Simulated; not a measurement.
Trial structure: YH3, start shape: T-shaped.

```xyz
4

Y     -0.5568     0.0000     0.0000
H     -0.5568     0.0000     2.2274
H     -0.5568     0.0000    -2.2274
H      1.6705     0.0000     0.0000
```
Charge 0, spin multiplicity 1.

Describe the outcome of relaxing it with CCSD(T)/def2-TZVP with def2 ECPs, restricted, no frozen orbitals as run.

After 7 energy evaluations the energy has fallen by 126.8 kJ/mol and the intended bonds are there, in a shape that is trigonal planar. The end point (D3h): minimum.

Final distances Y1–H2 2.000 Å, Y1–H3 2.000 Å, Y1–H4 1.999 Å; angles at Y1 120, 120, 120°.

Frozen orbitals beyond the core potentials: 0. Bonds are judged by distance (1.2 times the sum of covalent radii, 1.32 for bridging hydrogen, 1.5 where pieces are held stiffly; atoms across a flat four-ring of two O, N, S or halogen bridges, and doubly bridged s-block atoms, are not joined).
